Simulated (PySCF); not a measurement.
H2MgOS, SMILES [OH][Mg][SH]. Heavy atoms are numbered as in [Mg:1]([OH:2])[SH:4]. Hydrogens are named by the atom that carries them.

Coordinates come from a ωB97X-D3(BJ)/def2-TZVP optimisation. The values are those of a single conformer.

Method: PBE0/def2-TZVPD (PySCF).

Mulliken values depend strongly on the basis, most of all with diffuse functions as here. Atomic charges (e), one atom of each kind:

```csv
atom,meta-Löwdin,IAO,Mulliken
Mg1,1.53,1.61,1.11
O2 (OH),-1.18,-1.26,-0.84
H on O2,0.34,0.37,0.23
S4 (SH),-0.79,-0.83,-0.70
H on S4,0.10,0.10,0.20
```
